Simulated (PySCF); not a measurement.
Spectrum to structure. Method used: TDDFT CAM-B3LYP/def2-SVPD, vertical, gas phase, core orbitals frozen in the response (PySCF 2.14.0, density-fitted response routines). Geometries: GFN2-xTB, one conformer each.

| state | E (eV) | f | main configurations (H = HOMO, L = LUMO) |
| --- | --- | --- | --- |
| S1 | 6.08 | 0.0024 | H→L (54%), H-1→L+1 (20%), H→L+2 (12%) |
| S2 | 6.17 | 0.0046 | H-1→L (41%), H→L+1 (37%) |
| S3 | 6.81 | 0.0037 | H→L+1 (26%), H-1→L+1 (22%), H→L+2 (15%) |
| S4 | 7.01 | 0.0076 | H-1→L+2 (22%), H→L+2 (19%), H-1→L+1 (11%) |
| S5 | 7.12 | 0.018 | H-1→L+2 (44%), H→L+4 (13%), H-1→L (12%) |
| S6 | 7.17 | 0.044 | H-1→L (23%), H-1→L+1 (19%), H→L (17%) |
| S7 | 7.40 | 0.024 | H→L+4 (51%), H→L+2 (16%) |
| S8 | 7.62 | 0.019 | H-1→L+4 (39%), H-1→L+6 (14%), H→L+3 (13%) |

Triplets computed (Tamm–Dancoff): 5.87, 5.93, 6.65 eV.

Orbital energies (eV): HOMO-3 -11.06, HOMO-2 -10.43, HOMO-1 -8.06, HOMO -7.89, LUMO 1.33, LUMO+1 1.62, LUMO+2 1.94.

**Question.** Which structure fits?
A. `CN[SiH](C)NC`
B. `C1CCC=N1`
C. `N1[SiH2]N[SiH]1C(C)=C`
D. `O=CC1([SiH3])CC1`

**Answer.** A. Its S1, at 6.08 eV, is the highest among the candidates; the nearest of the others has S1 at 5.52 eV. S1 is HOMO→LUMO (54%), HOMO-1→LUMO+1 (20%), HOMO→LUMO+2 (12%). Löwdin shares by element: HOMO nitrogen 62%, carbon 10% or more, silicon 6% (atoms not listed hold the other 22%); LUMO carbon 33%, silicon 18% (atoms not listed hold the other 49%). At the same level the other candidates give, for their lowest levels:
- `O=CC1([SiH3])CC1`: 4.50 eV (f 0.000); 6.83 eV (f 0.002); 7.22 eV (f 0.154); 7.56 eV (f 0.064); 8.01 eV (f 0.066); T1 3.93 eV; HOMO -9.10, LUMO 0.34 eV
- `C1=NCCC1`: 5.51 eV (f 0.003); 7.18 eV (f 0.020); 7.58 eV (f 0.185); 7.66 eV (f 0.001); 8.21 eV (f 0.006); T1 4.67 eV; HOMO -8.78, LUMO 1.35 eV
- `C=C(C)[SiH]1N[SiH2]N1`: 5.52 eV (f 0.029); 5.68 eV (f 0.000); 6.53 eV (f 0.000); 6.73 eV (f 0.001); 6.76 eV (f 0.339); T1 4.27 eV; HOMO -8.33, LUMO 0.45 eV

Conformer computed: `[CH3:1][NH:2][SiH:3]([CH3:4])[NH:5][CH3:6]`: C1–N2–Si3–C4 -55°, N2–Si3–N5–C6 177°.

Without π bonds the low states are Rydberg-like; a valence basis with one diffuse set may place them up to an eV too high.

Time and hardware: 4 timed runs behind this (TDDFT CAM-B3LYP/def2-SVPD; inputs of 12 to 18 atoms) took 12 to 95 s of wall time each, on one thread of various Arm Neoverse and Intel Xeon processors (where recorded). Some hosts were shared with other jobs.
